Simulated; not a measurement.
Which is lower?

The two ends of one reaction step of C$_{2}$H$_{7}$BO, closed shell (PBE0-D4/def2-TZVP).

A:

```
11
angstrom
B -0.2327 -0.0938 1.0566
C 1.2494 -0.3644 0.6285
O -1.2379 0.2439 0.2210
C -1.0598 0.3932 -1.1737
H -0.3225 1.1676 -1.4006
H -0.5608 -0.1747 2.2101
H 1.9063 0.3454 1.1449
H 1.4608 -0.3068 -0.4407
H 1.5587 -1.3519 0.9883
H -0.7414 -0.5449 -1.6359
H -2.0200 0.6862 -1.5985
```

B:

B1  (-1.446, 0.395, 0.552)
C2  (1.914, -0.229, 0.336)
O3  (-1.786, -0.824, 0.149)
C4  (-1.668, 0.210, -0.930)
H5  (1.503, 0.692, -0.079)
H6  (-1.203, 0.936, 1.575)
H7  (2.113, -0.092, 1.398)
H8  (2.843, -0.472, -0.179)
H9  (1.202, -1.044, 0.202)
H10  (-0.852, 0.004, -1.617)
H11  (-2.620, 0.424, -1.408)
(Å)

Program: an electronic-structure code. Basis: def2-TZVPP. Cores are frozen in the correlated methods. B3LYP uses VWN-RPA correlation.

Task: Which structure is lower at CCSD(T), and by how much? (To be estimated.)

Result: The calculation gives: A, by 36.05 kcal/mol (electronic energy, against the other). By their contacts, A is C₂H₇BO ([CH3][BH][O][CH3]) and B is a complex of CH₃BO ([BH]1[CH2][O]1) + CH₄.

All methods give the same order:

```
      method  E(B) − E(A) (kcal/mol)
       SPW92                   40.31
      PBE-D4                   33.98
     BLYP-D4                   33.58
   r2SCAN-D4                   35.51
      B97M-V                   34.73
     PBE0-D4                   37.00
    B3LYP-D4                   36.20
  r2SCAN0-D4                   37.81
    BHLYP-D4                   39.70
CAM-B3LYP-D4                   37.68
     wB97X-V                   36.40
     wB97M-V                   35.96
      B2PLYP                   35.51
    PBE-QIDH                   38.02
  RPA on PBE                   34.22
          HF                   39.53
         MP2                   35.58
        CCSD                   36.92
     CCSD(T)                   36.05
```

T1 diagnostic: at most 0.014.

Labels in which every atom is bracketed show which atoms are joined, not bond orders.

For scale, one of the runs: CCSD(T)/def2-TZVPP, 222 basis functions, launched by `dft run in.yaml --threads 4 --pin off --events-out ev --progress --plain --max-ram 9574MiB`. Hardware: 4 CPU threads of an Arm Neoverse V1, shared host. Wall time 62 s; peak host memory 3.7 GiB.
